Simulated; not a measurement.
The titanium ion Ti2+, configuration [Ne] 3s2 3p4 3d4 (not the ground configuration).

All-electron calculation, scalar-relativistic Kohn-Sham, BLYP, spin-polarised, spherical densities, finite nucleus; open shells are filled with parallel spins first; Fermi nuclear charge, rms radius 3.5921 fm. Program: a radial shooting solver on a logarithmic mesh with Libxc functionals.

Energy parts (hartree):
part                       energy
total                  -850.78297
kinetic                 858.06324
electron-nucleus      -2009.06663
Hartree                 342.14581
exchange-correlation    -41.92539

Orbitals (lengths in bohr, moments of r in powers of bohr; r(max) is where P^2 peaks):
[
 {"orbital": "1s up", "occ.": "1", "eigenvalue (hartree)": "-179.9151", "r(max)": "0.04555"},
 {"orbital": "1s down", "occ.": "1", "eigenvalue (hartree)": "-179.8891", "r(max)": "0.04554"},
 {"orbital": "2s up", "occ.": "1", "eigenvalue (hartree)": "-20.48331", "r(max)": "0.2686"},
 {"orbital": "2s down", "occ.": "1", "eigenvalue (hartree)": "-20.41608", "r(max)": "0.2685"},
 {"orbital": "2p up", "occ.": "3", "eigenvalue (hartree)": "-17.10481", "r(max)": "0.2189"},
 {"orbital": "2p down", "occ.": "3", "eigenvalue (hartree)": "-17.03781", "r(max)": "0.2189"},
 {"orbital": "3s up", "occ.": "1", "eigenvalue (hartree)": "-3.05205", "r(max)": "0.8650"},
 {"orbital": "3s down", "occ.": "1", "eigenvalue (hartree)": "-2.80621", "r(max)": "0.8672"},
 {"orbital": "3p up", "occ.": "3", "eigenvalue (hartree)": "-2.17288", "r(max)": "0.8936"},
 {"orbital": "3p down", "occ.": "1", "eigenvalue (hartree)": "-1.93872", "r(max)": "0.8987"},
 {"orbital": "3d up", "occ.": "4", "eigenvalue (hartree)": "-0.85307", "r(max)": "0.9378"},
 {"orbital": "3d down", "occ.": "0", "eigenvalue (hartree)": "-0.66628", "r(max)": "0.9752"},
 {"orbital": "4s up", "occ.": "0", "eigenvalue (hartree)": "-0.65775", "r(max)": "2.497"},
 {"orbital": "4p up", "occ.": "0", "eigenvalue (hartree)": "-0.48117", "r(max)": "2.901"}
]

The highest occupied level is 3d up at -23.213 eV. Spin moment in Bohr magnetons: 6. The spin density at the nucleus is -0.597 e/bohr^3 (1s -0.700, 2s -0.903, 3s 1.006). Summed over all electrons, <r^2> = 17.48 bohr^2, which gives a Langevin (diamagnetic) susceptibility term of -13.8 x 10^-6 cm^3/mol.

Cost: the calculation behind this took 0.17 s of wall time on one thread of Intel Xeon Platinum 8375C. The host was shared, so the time is rough.
